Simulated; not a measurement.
Values are calculated unless marked as measured or tabulated.
How relativity changes the ionisation of neutral californium ([Rn] 5f10 7s2) to Cf+ ([Rn] 5f10 7s1). Spin-unpolarised spherical Kohn-Sham, PBE, point nucleus unless stated (finite: rms radius 5.8435 fm), a radial shooting solver on a logarithmic mesh with Libxc functionals. A level marked "c x" has the speed of light scaled by that factor and shares open shells by 2j + 1; other Dirac levels either fill j = l - 1/2 first or share by 2j + 1.

non-rel.: E(Cf) (hartree) -29822.0438; E(Cf+) (hartree) -29821.8421; IE (eV) 5.489; HOMO 7s; <r> HOMO (bohr) 4.686
scalar-rel.: E(Cf) (hartree) -32945.7468; E(Cf+) (hartree) -32945.5045; IE (eV) 6.593; HOMO 7s; <r> HOMO (bohr) 3.939
scalar-rel., finite nucleus: E(Cf) (hartree) -32912.9520; E(Cf+) (hartree) -32912.7102; IE (eV) 6.580; HOMO 7s; <r> HOMO (bohr) 3.946
Dirac, 2j+1 shares: E(Cf) (hartree) -33109.1706; E(Cf+) (hartree) -33108.9275; IE (eV) 6.616; HOMO 5f7/2; <r> HOMO (bohr) 1.236
Dirac, low j first: E(Cf) (hartree) -33109.2719; E(Cf+) (hartree) -33109.0291; IE (eV) 6.606; HOMO 5f7/2; <r> HOMO (bohr) 1.242
Dirac, 2j+1 shares, finite nucleus: E(Cf) (hartree) -33075.5504; E(Cf+) (hartree) -33075.3078; IE (eV) 6.602; HOMO 5f7/2; <r> HOMO (bohr) 1.235
Dirac, c x 1.25: E(Cf) (hartree) -31674.8185; E(Cf+) (hartree) -31674.5967; IE (eV) 6.037; HOMO 7s1/2; <r> HOMO (bohr) 4.267
Dirac, c x 1.5: E(Cf) (hartree) -31035.7017; E(Cf+) (hartree) -31035.4876; IE (eV) 5.827; HOMO 7s1/2; <r> HOMO (bohr) 4.414

NIST Atomic Spectra Database: 6.282 eV (measured). The relativistic part of the total energy of Cf is -3254 hartree (Dirac, 2j+1 shares, finite nucleus), 11 % of the non-relativistic value. Spin polarisation and multiplet splitting of open shells are left out at every level.

Beside tabulated values, note that relativity, absent from the non-relativistic runs, is large for the heavy elements, and spin-unpolarised runs miss the spin-polarisation part of the exchange energy of open shells, and scalar-relativistic runs lack spin-orbit coupling.

Time and hardware: 16 timed runs behind this took 0.19 to 0.36 s of wall time each (median 0.28 s), on one thread (processor not recorded).
